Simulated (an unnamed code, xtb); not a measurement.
PBE-D3(BJ) against CCSD(T) for [HOSn]+, multiplicity 1. Each level is taken at its own relaxed geometries (xtb for GFN1-xTB, GFN2-xTB; the unnamed code for the rest; where no basis is named, def2-TZVP with def2 ECPs; correlated levels with the program's default frozen cores; DFT functionals carry a dispersion term only where D3 is named).

The structure compared is the lowest at CCSD(T) among those that both levels reach and that pass the checks made (modes over 15 cm⁻¹, clear bonding, no singlet with degenerate open orbitals and, where defined, T1 under 0.022 for singlets or 0.03 for open shells and <S²> within 0.1 of the pure value). Its geometry at PBE-D3(BJ):

```xyz
3

O     -0.3036     0.0166     0.0101
Sn     1.5787    -0.0750    -0.0499
H     -1.2750     0.0585     0.0397
```
Charge +1, spin multiplicity 1.

```json
[
 {"quantity": "mean O–H bond (Å)", "GFN1-xTB": "0.957", "GFN2-xTB": "0.976", "PBE-D3(BJ)": "0.973", "PBE0-D3(BJ)": "0.961", "MP2": "0.967", "CCSD(T)": "[?]"},
 {"quantity": "mean O–Sn bond (Å)", "GFN1-xTB": "1.867", "GFN2-xTB": "1.945", "PBE-D3(BJ)": "1.886", "PBE0-D3(BJ)": "1.862", "MP2": "1.860", "CCSD(T)": "[?]"},
 {"quantity": "highest mode (cm⁻¹)", "GFN1-xTB": "3688", "GFN2-xTB": "3342", "PBE-D3(BJ)": "3726", "PBE0-D3(BJ)": "3883", "MP2": "3816", "CCSD(T)": "[?]"},
 {"quantity": "harmonic zero-point energy (kcal/mol)", "GFN1-xTB": "8.15", "GFN2-xTB": "6.85", "PBE-D3(BJ)": "6.48", "PBE0-D3(BJ)": "6.82", "MP2": "6.91", "CCSD(T)": "[?]"}
]
```

Problem. Estimate the withheld CCSD(T) values from the levels shown.

Solution. 
- mean O–H bond (Å), CCSD(T): 0.965
- mean O–Sn bond (Å), CCSD(T): 1.862
- highest mode (cm⁻¹), CCSD(T): 3848
- harmonic zero-point energy (kcal/mol), CCSD(T): 6.80

PBE-D3(BJ) − CCSD(T): mean O–H bond (Å) +0.008; mean O–Sn bond (Å) +0.024; highest mode (cm⁻¹) -122; harmonic zero-point energy (kcal/mol) -0.32.

The ab initio and DFT runs are restricted. Only some starts were tried; other isomers or loose complexes may lie lower. Modes are matched by rank, not by symmetry. 

CCSD(T) is a level with limits of its own, so these are differences from it and not errors. Differences are taken before rounding.
CCSD(T): Frozen orbitals beyond the core potentials: 5.
Bonds are judged by distance (1.2 times the sum of covalent radii, 1.32 for bridging hydrogen, 1.5 where pieces are held stiffly; atoms across a flat four-ring of two O, N, S or halogen bridges, and doubly bridged s-block atoms, are not joined).
